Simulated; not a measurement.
`O=C=NB(F)Cl` + `O=C=NBCl` → `O=C=NB(Cl)Cl` + `O=C=NBF`  (redistribution)

Gas-phase electronic energies from the program, PBE0-D4/def2-TZVP geometries. CCSD(T)/CBS is the MP2 limit (def2-TZVPP, def2-QZVPP) plus CCSD(T) − MP2 in def2-TZVPP, frozen cores. This one scheme is used for every species. Functionals use def2-TZVPP. B3LYP here is the variant with VWN-RPA as its local correlation; programs differ in this. HSE06 is defined as in plane-wave codes. One conformer a species, not always the lowest.

`O=C=NB(F)Cl`:

```xyz
6

O     0.349    1.187    2.295
C     0.410    0.688    1.254
N     0.565    0.186    0.171
B    -0.099   -0.457   -0.896
F     0.597   -0.843   -1.942
Cl   -1.823   -0.762   -0.881
```

`O=C=NBCl`:

Cartesian coordinates in Å:
```
O 0.493 1.058 -2.355
C 0.448 0.540 -1.320
N 0.492 -0.020 -0.258
B -0.120 -0.442 0.933
Cl -1.806 -0.089 1.249
H 0.493 -1.047 1.751
```

`O=C=NB(Cl)Cl`:

```xyz
6

O    -2.305   -1.103   -0.793
C    -1.254   -0.655   -0.612
N    -0.143   -0.209   -0.512
B     0.825    0.401    0.303
Cl    0.487    0.784    1.977
Cl    2.390    0.782   -0.363
```

`O=C=NBF`:

```xyz
6

O     1.525   -0.817    1.934
C     0.778   -0.613    1.074
N    -0.028   -0.489    0.189
B    -0.566    0.409   -0.765
F    -1.524   -0.027   -1.558
H    -0.186    1.535   -0.874
```

| level | ΔE (kJ/mol) |
| --- | --- |
| HSE06-D4 | 2.9 |
| B3LYP | 3.8 |
| CAM-B3LYP | 3.9 |
| CCSD/def2-SVP | 3.1 |

What does CCSD(T)/CBS give? (Estimate.)

Computed: +2.7 kJ/mol. The listed levels differ from it by 0.2, 1.1, 1.2, 0.4 kJ/mol.

Largest T1 diagnostic among the species: 0.016.

In def2-TZVPP, CCSD(T) changes the Hartree–Fock value by −3.8 kJ/mol (the triples alone add −0.7 kJ/mol) and MP2 changes it by −6.2 kJ/mol. Leaving LDA and LC-ωPBE aside and taking each functional with its dispersion term where it has one, the values, not all of them listed here, spread over 2.0 kJ/mol, from PBE-D4 to r2SCAN0-D4.

CCSD(T)/CBS has its own doubt, a few kJ/mol and more with outer-core shells, so smaller differences from it don't rank the levels.

Wall-clock times of runs on species here (6 atoms): LC-wPBE/def2-TZVPP single point (2 runs), 1.6 to 2.7 s each; CCSD(T)/def2-SVP single point (4 runs), 1.6 to 8 s each; MP2/def2-QZVPP single point (3 runs), 8 to 29 s each; PBE0-D4/def2-TZVP vibrational analysis (4 runs), 47 s to 3.2 min each. They ran on 2 to 4 threads of AMD EPYC 7R13 or Arm Neoverse V2 (where recorded). Some hosts were shared with other jobs. The program was a development build.
